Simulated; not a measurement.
Members of the series GeXY, Y = amino; each row names its spin state. All species are isolated molecules in the gas phase. One relaxed conformer stands for each flexible species; it need not be the lowest. Strings in code marks are SMILES.

Quantity: adiabatic spin-state energy, in kcal/mol. For a triplet the (2e,2o) space is a single restricted open-shell determinant. The restricted reference of `[NH2][Ge][AlH2]` is unstable towards unrestricted orbitals.

A: `[NH2][Ge][SH]`: multiplicity 3 minus multiplicity 1
B: `[NH2][Ge][SiH3]`: multiplicity 3 minus multiplicity 1
C: `[NH2][Ge][CH]=O`: multiplicity 3 minus multiplicity 1
D: `[NH2][Ge][AlH2]`: multiplicity 3 minus multiplicity 1
E: `[C-]#[N+][Ge][NH2]`: multiplicity 3 minus multiplicity 1
F: `N#[C][Ge][NH2]`: multiplicity 3 minus multiplicity 1

Put the candidates in order of adiabatic spin-state energy, lowest first, for frozen-core SC-NEVPT2@CASSCF(2e,2o)/cc-pVTZ // PBE0-D3(BJ)/def2-TZVP.

D (14.8 kcal/mol), B (30.8 kcal/mol), C (43.6 kcal/mol), F (50.7 kcal/mol), A (53.6 kcal/mol), E (60.3 kcal/mol)
